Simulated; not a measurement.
Molecule: OsO$_{3}$ (charge 0, singlet). 
Geometry from a B3LYP-D3(BJ)/def2-TZVP optimisation:
```xyz
4

Os     0.0000     0.0000     0.0000
O      1.6952    -0.0438     0.0045
O     -0.8096     1.4898    -0.0246
O     -0.8856    -1.4460     0.0201
```
Charge 0, spin multiplicity 1.

Property: vertical ionisation energy (to the doublet state of charge +1; each state is the SCF solution reached for its spin; the molecule has degenerate orbitals, so one determinant may break the symmetry; the UHF <S^2> is 2.29 for the doublet (pure: 0.75); for the doublet T1 is 0.119; for the singlet the Hartree-Fock reference is unstable and T1 is 0.031), in eV. Valence correlation only, unless marked. Open shells are spin-unrestricted. No spin-orbit coupling. Frozen are the shells of the preceding noble gas and the d and f shells that filled before the atom's block. In def2 rows, elements after Kr have scalar-relativistic effective core potentials. 

```json
[
 {"level": "SVWN5/def2-TZVPD", "program": "unnamed code", "vertical ionisation energy (eV)": "11.40"},
 {"level": "PBE/def2-TZVPD", "program": "unnamed code", "vertical ionisation energy (eV)": "11.03"},
 {"level": "B3LYP/def2-TZVPD", "program": "unnamed code", "vertical ionisation energy (eV)": "11.43"},
 {"level": "wB97M-V/def2-TZVPD", "program": "unnamed code", "vertical ionisation energy (eV)": "?"},
 {"level": "SCS-MP2/def2-SVPD", "program": "unnamed code", "vertical ionisation energy (eV)": "15.78"}
]
```

**Question.** Fill in the missing entries.

**Answer.** 
- wB97M-V/def2-TZVPD, vertical ionisation energy (eV): 11.49
